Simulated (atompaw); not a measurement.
# Pseudopotential generation for niobium (Nb): PAW (atompaw), LDA (PW92), scalar-relativistic.

| Property | Result |
| --- | --- |
| Element | niobium (Nb) |
| Generator | atompaw 4.2.0.5 |
| Type | PAW |
| Functional | LDA (PW92) |
| Relativity | scalar-relativistic |
| Frozen core | [Kr] |
| Valence charge | 5 |
| Reference configuration | 4d4 5s0.5 5p0 (charge +0.5) |
| Partial waves | 5s (bound): rc 3.00 bohr; 5s channel at 0.9 Ry: rc 2.40 bohr; 5p (bound, empty): rc 3.00 bohr; 5p channel at 0.4 Ry: rc 3.00 bohr; 4d (bound): rc 3.00 bohr; 4d channel at 4.35 Ry: rc 2.85 bohr |
| Local potential | bessel scheme, radius 2.85 bohr |
| Core correction | smooth core density matched at 2.90 bohr |
| Augmentation charge | besselshape compensation charge, radius 2.30 bohr; PAW radius 3.00 bohr; waves and projectors: custom polynom2 7 10 vanderbiltortho |

All-electron outer shells of the reference configuration (LDA (PW92), scalar-relativistic, ld1.x):

```tsv
shell	level (eV)	outermost node (bohr)	outermost maximum (bohr)
4p	-37.72	0.54	1.12
5s	-6.88	1.40	2.96
4d	-6.24	0.55	1.51
5p	-3.48	1.62	3.85
```

Task: Estimate the cutoffs (Ry, on a coarse ladder) from which the occupation-weighted sum of valence levels, in a spherical-Bessel basis at the reference potential, stays within 10 and 1 mRy of its value at 400 Ry.

Result: 18 Ry and 35 Ry.

Task: What does a ghost test show?

Result: No extra level below or beside the all-electron valence levels (s, p, d, f tested). The logarithmic derivative shows an extra or strongly shifted pseudo pole above the reference energy (p near 1.74 Ry).

Task: Is the overlap operator S = 1 + Σ q|β⟩⟨β| positive definite (Bessel basis up to 400 Ry)?

Result: Yes: its lowest eigenvalue is 0.76 (s channel).

Task: Which valence shell sets the plane-wave cutoff?

Result: 4d: its level needs 25 Ry to come within 1 mRy, against 6 Ry for 5s.

The atompaw run behind this took 7.7 s of wall time on one thread (processor not recorded).
